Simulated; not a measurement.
Reactions of `CC=C=CCl`.

Gas-phase electronic energies from the program, PBE0-D4/def2-TZVP geometries. CCSD(T)/CBS is the MP2 limit (def2-TZVPP, def2-QZVPP) plus CCSD(T) − MP2 in def2-TZVPP, frozen cores. This one scheme is used for every species, atoms too. No spin–orbit coupling; open shells (•) take unrestricted orbitals. Spin–orbit coupling would lower the free atoms: a little for C, Cl. For Ga outer-core shells are correlated without core-valence functions, so the limit isn't a true one: a few kJ/mol of doubt a bond, and 10 to 20 or more in all where bonds break to atoms. Scalar relativity is left out up to krypton. One conformer a species, not always the lowest.

(1) Order these by ΔE at CCSD(T)/CBS, lowest first. (An estimate is asked.)
A. `CC=C=CCl` → `C=C=CCl` + `[CH2]` (triplet)
B. `CC=C=CCl` + NH₃ → `CC=C=CN` + HCl
C. `CC=C=CCl` → 4 C• + Cl• + 5 H•
D. `CC=C=CCl` → `CC1(Cl)C=C1`
E. `CC=C=CCl` + `[OH][Ga]([OH])[OH]` → `C[O][Ga]([OH])[OH]` + `C=C=CCl`
F. `CC=C=CCl` + H₂ → `C=C=CC` + HCl
G. `CC=C=CCl` + H₂ → `C=C=CCl` + CH₄

Largest T1 diagnostic: 0.014, for `[OH][Ga]([OH])[OH]`.

Answers

(1) F (-86.2 kJ/mol), G (-56.8 kJ/mol), B (-2.7 kJ/mol), D (+55.9 kJ/mol), E (+74.2 kJ/mol), A (+446.4 kJ/mol), C (+4077.5 kJ/mol).

Wall times of runs on species here (2 to 12 atoms): PBE0-D4/def2-TZVPP single point (12 runs), 0.05 to 4.5 s each; PBE0-D4/def2-TZVP vibrational analysis (10 runs), 0.15 s to 2.8 min each. They ran on 2 to 4 threads of various AMD EPYC and Intel Xeon processors (where recorded). Some hosts were shared, and the program was a development build.
